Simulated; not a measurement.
Reactions of C₂H₅GaO₂, SMILES `O=C(O)[CH2][GaH2]`.

Program: an electronic-structure code. Geometries: PBE0-D4/def2-TZVP. ΔE: electronic, gas phase. CCSD(T)/CBS is the MP2 limit (def2-TZVPP, def2-QZVPP) plus CCSD(T) − MP2 in def2-TZVPP, frozen cores. This one scheme is used for every species. DFT in def2-TZVPP. Open shells (•) are unrestricted, without spin–orbit coupling. For Ga outer-core shells are correlated without core-valence functions, which leaves a few kJ/mol of doubt a bond. Scalar relativity is left out up to krypton. Each species was taken in one conformer, which may not be the lowest. Close contacts that the SMILES don't draw, and that count in the energies: Ga···O 2.50 Å in `O=C(O)[CH2][GaH2]`; Ga···S 2.69 Å in `C=C(S)[CH2][GaH2]`; Ga···O 2.28 Å in `O[SiH](F)[O][GaH2]`.

```tsv
reaction	B2PLYP (kJ/mol)	MP2/CBS(def2) (kJ/mol)	ωB97X-V (kJ/mol)	CCSD(T)/CBS(def2) (kJ/mol)
`O=C(O)[CH2][GaH2]` + `C=C(S)CC` → `C=C(S)[CH2][GaH2]` + `CCC(=O)O`	-2	-5	-3	-5
`O=C(O)[CH2][GaH2]` + `PP` → `P[PH][GaH2]` + `CC(=O)O`	-49	-56	-48	-53
`O=C(O)[CH2][GaH2]` + `N[SiH3]` → `N[SiH2][CH2][GaH2]` + `O=CO`	-17	-21	-14	-19
`O=C(O)[CH2][GaH2]` + `O[SiH](O)F` → `O[SiH](F)[O][GaH2]` + `CC(=O)O`	-94	-89	-95	-90
`O=C(O)[CH2][GaH2]` → `[CH2]C(=O)O`• + `[GaH2]`•	308	364	327	340
`O=C(O)[CH2][GaH2]` + `CN[SiH3]` → `C[N]([SiH3])[GaH2]` + `CC(=O)O`	-66	-67	-62	-66
`O=C(O)[CH2][GaH2]` + `[CH3][AlH][OH]` → `[CH3][AlH][O][GaH2]` + `CC(=O)O`	-90	-78	-84	-79
`O=C(O)[CH2][GaH2]` + `CBO` → `CBOC(=O)O` + `[CH3][GaH2]`	23	35	21	30
`O=C(O)[CH2][GaH2]` + CH₃OH → `CO[CH2][GaH2]` + `O=CO`	91	105	93	99
```

Largest T1 diagnostic: 0.019, for `[CH2]C(=O)O`•.

Wall-clock times of runs on species here (3 to 13 atoms): PBE0-D4/def2-TZVPP single point (23 runs), 0.6 to 8.5 s each; PBE0-D4/def2-TZVP vibrational analysis (20 runs), 15 s to 3.7 min each. They ran on 2 to 4 threads of various AMD EPYC, Arm Neoverse and Intel Xeon processors (where recorded). Some hosts were shared, so the times are rough. The program was a development build.
